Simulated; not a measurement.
Question: Charge is removed step by step from the 3p down level of neutral iron, starting from [Ne] 3s2 3p(up 3, down 3) 3d6 4s2. Level of theory: non-relativistic Kohn-Sham, r2SCAN, spin-polarised, spherical densities, point nucleus; open shells are filled with parallel spins first; meta-GGA in the generalised Kohn-Sham scheme (a radial shooting solver on a logarithmic mesh with Libxc functionals). At the starting occupation the eigenvalue is -58.144 eV. Estimate the energy to remove one whole electron from this level, the eigenvalue at the end, and how far E(n) bends from a straight line.

Answer: Delta-SCF 65.032 eV; final eigenvalue -72.447 eV; the deviation from the straight line is -1.794 eV at 0.5 electron removed, the largest on the grid computed. Slater's transition state (half an electron removed) gives 64.902 eV. Integrating minus the eigenvalue over the occupation (Janak's theorem) gives 65.032 eV. The mean slope of the eigenvalue, de/dn, is 14.3 eV per electron.

Time and hardware: 5 timed runs behind this took 0.13 to 0.15 s of wall time each (median 0.14 s), on one thread (processor not recorded).
